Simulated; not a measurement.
Input (CCSD(T)/def2-SVPD):

Input:
```yaml
crystal:
  periodic: [false, false, false]
  atoms:
    - {symbol: Ta, position_ang: [0.08181399, -0.11521912, 0.10963422]}
    - {symbol: O, position_ang: [1.06644190, 0.21311962, -1.26050969]}
    - {symbol: F, position_ang: [-1.61155074, 0.74511541, 0.23119774]}
basis:
  gaussian:
    orbitals: def2-SVPD
total_charge: -1
magnetization: {spin_polarized: true, initial_magnetization: 1}
correlation: {method: ccsd_t, electrons: outside_noble_gas}
```

Output:

```
Functional definition: HF
integrals: 0.11 GiB planned
762 factors; integrals over basis functions are off by at most 4.4e-4 eV
mean field: 0.24 GiB planned
mean field evaluation 1: about -6269.5896 eV, gradient 3.0e1 eV
mean field evaluation 2: about -6269.7435 eV, gradient 3.0e1 eV
mean field evaluation 4: about -6275.3375 eV, gradient 4.7e0 eV
mean field evaluation 8: about -6275.7765 eV, gradient 8.4e-1 eV
mean field evaluation 16: about -6275.8506 eV, gradient 1.6e-1 eV
mean field evaluation 32: about -6275.9957 eV, gradient 1.0e-3 eV
mean field evaluation 64: about -6275.9994 eV, gradient 2.5e-6 eV
mean field evaluation 96: about -6275.8553 eV, gradient 7.7e-2 eV
mean field evaluation 128: about -6275.9099 eV, gradient 4.9e-1 eV
mean field evaluation 160: about -6275.9642 eV, gradient 1.1e0 eV
mean field evaluation 192: about -6275.9957 eV, gradient 1.6e-5 eV
mean field evaluation 224: about -6271.0738 eV, gradient 1.2e1 eV
mean field evaluation 256: about -6275.9988 eV, gradient 1.2e-1 eV
mean field evaluation 288: about -6275.9991 eV, gradient 4.7e-2 eV
mean field evaluation 320: about -6275.5215 eV, gradient 3.2e0 eV
mean field evaluation 352: about -6275.9253 eV, gradient 8.7e-1 eV
mean field evaluation 384: about -6275.9394 eV, gradient 6.1e-2 eV
mean field evaluation 416: about -6275.9957 eV, gradient 1.2e-5 eV
mean field evaluation 448: about -6272.9637 eV, gradient 9.1e0 eV
mean field evaluation 480: about -6275.9229 eV, gradient 8.1e-2 eV
mean field evaluation 512: about -6275.9199 eV, gradient 2.0e-1 eV
mean field evaluation 544: about -6275.9239 eV, gradient 3.8e-2 eV
mean field evaluation 576: about -6275.8944 eV, gradient 3.8e-1 eV
mean field evaluation 608: about -6273.1784 eV, gradient 6.3e0 eV
mean field evaluation 640: about -6275.9404 eV, gradient 8.3e-2 eV
mean field evaluation 672: about -6275.9312 eV, gradient 3.1e-2 eV
mean field evaluation 704: about -6275.9405 eV, gradient 1.7e-4 eV
mean field evaluation 736: about -6275.9239 eV, gradient 2.0e-3 eV
mean field evaluation 768: about -6274.2475 eV, gradient 2.2e-2 eV
mean field evaluation 800: about -6275.9239 eV, gradient 2.3e-4 eV
mean field evaluation 832: about -6275.6701 eV, gradient 9.7e-1 eV
mean field evaluation 864: about -6273.9304 eV, gradient 1.1e0 eV
mean field evaluation 896: about -6273.8464 eV, gradient 1.8e0 eV
mean field evaluation 928: about -6273.3991 eV, gradient 1.0e0 eV
mean field evaluation 960: about -6273.3902 eV, gradient 5.2e0 eV
mean field evaluation 992: about -6273.9044 eV, gradient 4.5e0 eV
mean field evaluation 1024: about -6272.4124 eV, gradient 3.1e0 eV
mean field evaluation 1056: about -6266.2310 eV, gradient 3.0e1 eV
mean field evaluation 1088: about -6275.7772 eV, gradient 1.8e-2 eV
mean field evaluation 1120: about -6275.8495 eV, gradient 3.3e-1 eV
mean field evaluation 1152: about -6273.4639 eV, gradient 6.5e0 eV
mean field evaluation 1184: about -6274.7192 eV, gradient 1.4e-1 eV
mean field evaluation 1216: about -6274.9537 eV, gradient 7.2e-3 eV
mean field evaluation 1248: about -6274.1906 eV, gradient 1.6e-1 eV
mean field evaluation 1280: about -6273.3047 eV, gradient 5.4e-1 eV
mean field evaluation 1312: about -6270.7319 eV, gradient 1.4e1 eV
mean field evaluation 1344: about -6273.0317 eV, gradient 2.5e-4 eV
mean field evaluation 1376: about -6270.8710 eV, gradient 8.3e-1 eV
mean field evaluation 1408: about -6275.9957 eV, gradient 7.3e-6 eV
mean field evaluation 1440: about -6275.7292 eV, gradient 7.2e-1 eV
mean field evaluation 1472: about -6275.0650 eV, gradient 3.3e0 eV
mean field evaluation 1504: about -6275.8741 eV, gradient 6.8e-1 eV
mean field evaluation 1536: about -6275.5342 eV, gradient 1.6e0 eV
mean field evaluation 1568: about -6275.9405 eV, gradient 1.4e-4 eV
mean field evaluation 1600: about -6275.7738 eV, gradient 8.1e-1 eV
mean field evaluation 1632: about -6275.9236 eV, gradient 2.1e-1 eV
mean field evaluation 1664: about -6274.5649 eV, gradient 4.4e-3 eV
mean field evaluation 1696: about -6274.0368 eV, gradient 3.5e-1 eV
mean field evaluation 1728: about -6274.2016 eV, gradient 5.3e-1 eV
mean field evaluation 1760: about -6275.2119 eV, gradient 1.5e0 eV
mean field evaluation 1792: about -6272.2390 eV, gradient 6.7e0 eV
mean field evaluation 1824: about -6273.7486 eV, gradient 1.3e1 eV
mean field evaluation 1856: about -6275.9957 eV, gradient 7.3e-6 eV
mean field -6275.99938085 eV, -230.6387232211 hartree, gradient 1.3e-7 eV, S^2 1.303417; 34 other end points of the search recorded, 0 dependent functions left out
determinant -6275.99938085 eV, -230.6387232211 hartree, with singles and doubles -6290.27341358 eV, -231.1632842485 hartree
determinant -6275.99569926 eV, -230.6385879252 hartree, with singles and doubles -6290.28307710 eV, -231.1636393764 hartree
determinant -6275.94054588 eV, -230.6365610759 hartree, with singles and doubles -6290.29488066 eV, -231.1640731491 hartree
determinant -6275.92389107 eV, -230.6359490228 hartree, with singles and doubles -6290.23671002 eV, -231.1619354175 hartree
determinant -6275.85375149 eV, -230.6333714410 hartree, with singles and doubles -6290.39091519 eV, -231.1676023530 hartree
determinant -6275.77729840 eV, -230.6305618417 hartree, with singles and doubles -6290.32989065 eV, -231.1653597426 hartree
determinant -6274.95367591 eV, -230.6002942732 hartree, with singles and doubles -6289.08290865 eV, -231.1195339994 hartree
determinant -6274.72145432 eV, -230.5917602873 hartree, with singles and doubles -6288.69143065 eV, -231.1051474482 hartree
determinant -6274.56487183 eV, -230.5860059868 hartree, with singles and doubles -6288.76810400 eV, -231.1079651419 hartree
determinant -6274.24752753 eV, -230.5743437990 hartree, with singles and doubles -6288.39437023 eV, -231.0942306790 hartree
determinant -6274.19279159 eV, -230.5723322903 hartree, with singles and doubles -6288.86997714 eV, -231.1117089106 hartree
determinant -6273.95884253 eV, -230.5637348209 hartree, with singles and doubles -6288.68906933 eV, -231.1050606712 hartree
determinant -6273.39938131 eV, -230.5431750004 hartree, with singles and doubles -6287.57552920 eV, -231.0641388263 hartree
determinant -6273.39069518 eV, -230.5428557907 hartree, with singles and doubles -6287.86568178 eV, -231.0748017371 hartree
determinant -6273.03168878 eV, -230.5296625489 hartree, with singles and doubles -6287.54868942 eV, -231.0631524825 hartree
determinant -6275.99938085 eV, -230.6387232211 hartree, with singles and doubles -6290.35106390 eV, -231.1661378453 hartree
determinant -6275.99569926 eV, -230.6385879252 hartree, with singles and doubles -6290.35850526 eV, -231.1664113103 hartree
determinant -6275.94054588 eV, -230.6365610759 hartree, with singles and doubles -6290.36488395 eV, -231.1666457227 hartree
determinant -6275.92389107 eV, -230.6359490228 hartree, with singles and doubles -6290.31517066 eV, -231.1648187931 hartree
determinant -6275.85375149 eV, -230.6333714410 hartree, with singles and doubles -6290.39874852 eV, -231.1678902226 hartree
determinant -6275.77729840 eV, -230.6305618417 hartree, with singles and doubles -6290.33646798 eV, -231.1656014550 hartree
mean field evaluation 1888: about -6275.8537 eV, gradient 1.3e-2 eV
6 core orbitals not correlated
reference -6275.85375149 eV, -230.6333714410 hartree; 10, 9 occupied and 65, 66 virtual orbitals, 762 factors
second order -14.71658447 eV of doubles, -0.00000000 eV of singles
coupled cluster: 0.38 GiB planned
cycle   1  -14.54500311 eV  change   -6.1e-6 eV  update   3.5e-6
perturbative correction -0.66417300 eV, -0.0244079077 hartree
Total energy: -6291.06292761 eV, -231.1922983540 hartree
```

This state (charge -1, doublet) is run at the relaxed geometry of the species with charge 0 and multiplicity 3. The coupled-cluster reference is not the lowest UHF solution (S^2 1.30) but the determinant with the lowest CCSD energy of those tried, a saddle point of the UHF energy with respect to orbital rotations (S^2 0.81, T1 diagnostic 0.034).
